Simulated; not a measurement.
Rn+, 85 electrons, occupied as [Hg] 6p5.

Calculated with a radial shooting solver on a logarithmic mesh with Libxc functionals: scalar-relativistic Kohn-Sham, SCAN, spin-polarised, spherical densities, finite nucleus; open shells are filled with parallel spins first (spin-orbit coupling, left out, can overturn this in heavy ions); meta-GGA in the generalised Kohn-Sham scheme; Fermi nuclear charge, rms radius 5.6915 fm.

Energy parts (hartree):
total: -23550.5825
kinetic: 26987.8884
electron-nucleus: -59040.7807
Hartree: 8923.1183
exchange-correlation: -420.8085

Orbitals (lengths in bohr, moments of r in powers of bohr; <r^-3> diverges for s and p1/2):
orbital  occ.  eigenvalue (hartree)      <r^2>  <r^-3>       <r^4>      <r>
1s up       1             -3626.211  0.0003153       -   2.786e-07  0.01504
1s down     1             -3626.210  0.0003153       -   2.786e-07  0.01504
2s up       1             -661.8295   0.004749       -  0.00003933  0.06323
2s down     1             -661.8290   0.004749       -  0.00003933  0.06323
2p up       3             -561.2795   0.004118   35870  0.00003378  0.05799
2p down     3             -561.2788   0.004118   35870  0.00003378  0.05799
3s up       1             -163.1136    0.03043       -    0.001396   0.1630
3s down     1             -163.1130    0.03043       -    0.001396   0.1630
3p up       3             -134.5407    0.03194    8481    0.001599   0.1659
3p down     3             -134.5400    0.03194    8481    0.001598   0.1659
3d up       5             -107.0545    0.02655   993.8    0.001233   0.1507
3d down     5             -107.0537    0.02655   993.8    0.001233   0.1507
4s up       1             -39.42454     0.1433       -     0.02945   0.3565
4s down     1             -39.42370     0.1433       -     0.02945   0.3565
4p up       3             -30.02955     0.1650    2142     0.03994   0.3812
4p down     3             -30.02882     0.1650    2142     0.03993   0.3812
4d up       5             -19.65306     0.1831   225.6     0.05224   0.3986
4d down     5             -19.65200     0.1831   225.6     0.05224   0.3986
4f up       7              -8.38818     0.1964   47.94     0.07209   0.4072
4f down     7              -8.38663     0.1964   47.95     0.07208   0.4072
5s up       1              -7.87450     0.6634       -      0.6243   0.7703
5s down     1              -7.87382     0.6639       -      0.6250   0.7706
5p up       3              -5.13843     0.8520   442.1       1.058   0.8706
5p down     3              -5.13886     0.8518   441.7       1.055   0.8706
5d up       5              -2.07865      1.328   34.54       2.826    1.076
5d down     5              -2.07568      1.319   34.66       2.770    1.073
6s up       1              -1.16903      3.863       -       22.10    1.855
6s down     1              -1.13308      3.824       -       21.73    1.845
6p up       3              -0.61467      6.120   53.41       57.32    2.328
6p down     2              -0.57973      6.239   52.65       60.25    2.348

The highest occupied level is 6p down at -15.775 eV. The density falls to 0.001 e/bohr^3 at r = 4.25 bohr. Summed over all electrons, <r^2> = 64.61 bohr^2, which gives a Langevin (diamagnetic) susceptibility term of -51.2 x 10^-6 cm^3/mol. The electron density at the nucleus is 4.092e+06 e/bohr^3 (large components only).

The run behind this took 0.55 s on one thread (processor not recorded).
